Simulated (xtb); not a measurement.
xtb input (GFN2-xTB):

```bash
xtb mol.xyz --gfn 2 --sp --chrg 1 --uhf 2
```
mol.xyz:
```
2

Se    -0.00000000    -0.00000000    -0.68077172
Cl     0.00000000     0.00000000     1.36154344
```

End of the output:

```
         :::::::::::::::::::::::::::::::::::::::::::::::::::::
         ::                     SUMMARY                     ::
         :::::::::::::::::::::::::::::::::::::::::::::::::::::
         :: total energy              -7.208786640854 Eh    ::
         :: gradient norm              0.002139644104 Eh/a0 ::
         :: HOMO-LUMO gap              4.244903654788 eV    ::
         ::.................................................::
         :: SCC energy                -7.211980241550 Eh    ::
         :: -> isotropic ES            0.132252644614 Eh    ::
         :: -> anisotropic ES         -0.005614050038 Eh    ::
         :: -> anisotropic XC         -0.006459455076 Eh    ::
         :: -> dispersion             -0.000818329764 Eh    ::
         :: repulsion energy           0.003193600697 Eh    ::
         :: add. restraining           0.000000000000 Eh    ::
         :: total charge               1.000000000000 e     ::
         :::::::::::::::::::::::::::::::::::::::::::::::::::::

           -------------------------------------------------
          |                Property Printout                |
           -------------------------------------------------

    * Orbital Energies and Occupations

         #    Occupation            Energy/Eh            Energy/eV
      -------------------------------------------------------------
         1        2.0000           -1.3007040             -35.3940
         2        2.0000           -0.9853181             -26.8119
         3        2.0000           -0.7621422             -20.7389
         4        2.0000           -0.7374537             -20.0671
         5        2.0000           -0.7374537             -20.0671
         6        1.0000           -0.6436264             -17.5140
         7        1.0000           -0.6436264             -17.5140 (HOMO)
         8                         -0.4876291             -13.2691 (LUMO)
         9                         -0.2616106              -7.1188
        10                         -0.2616106              -7.1188
        11                         -0.2585136              -7.0345
        12                         -0.2585136              -7.0345
Note: The following floating-point exceptions are signalling: IEEE_UNDERFLOW_FLAG IEEE_DENORMAL
normal termination of xtb
        13                         -0.2312280              -6.2920
        14                         -0.2204055              -5.9975
        15                         -0.2204055              -5.9975
        16                         -0.1326859              -3.6106
        17                         -0.1326859              -3.6106
        18                          0.4606244              12.5342
      -------------------------------------------------------------
                  HL-Gap            0.1559973 Eh            4.2449 eV
             Fermi-level           -0.6280839 Eh          -17.0910 eV

     #   Z          covCN         q      C6AA      α(0)
     1  34 Se       0.892     0.729   204.603    25.068
     2  17 Cl       0.892     0.271    91.419    14.627

 Mol. C6AA /au·bohr⁶  :        567.492040
 Mol. C8AA /au·bohr⁸  :      33163.600697
 Mol. α(0) /au        :         39.695830

Wiberg/Mayer (AO) data.
largest (>0.10) Wiberg bond orders for each atom

 ---------------------------------------------------------------------------
     #   Z sym  total        # sym  WBO       # sym  WBO       # sym  WBO
 ---------------------------------------------------------------------------
     1  34 Se   1.815 --     2 Cl   1.815
     2  17 Cl   1.815 --     1 Se   1.815
 ---------------------------------------------------------------------------

Topologies differ in total number of bonds
Writing topology from bond orders to xtbtopo.mol

molecular dipole:
                 x           y           z       tot (Debye)
 q only:        0.000       0.000      -0.242
   full:        0.000      -0.000       0.564       1.434
molecular quadrupole (traceless):
                xx          xy          yy          xz          yz          zz
 q only:       -1.500       0.000      -1.500       0.000       0.000       2.999
  q+dip:       -2.421       0.000      -2.421       0.000      -0.000       4.843
   full:       -2.298      -0.000      -2.298       0.000      -0.000       4.596

           -------------------------------------------------
          | TOTAL ENERGY               -7.208786640854 Eh   |
          | GRADIENT NORM               0.002139644104 Eh/α |
          | HOMO-LUMO GAP               4.244903654788 eV   |
           -------------------------------------------------

------------------------------------------------------------------------
------------------------------------------------------------------------
 total:
 SCF:
```
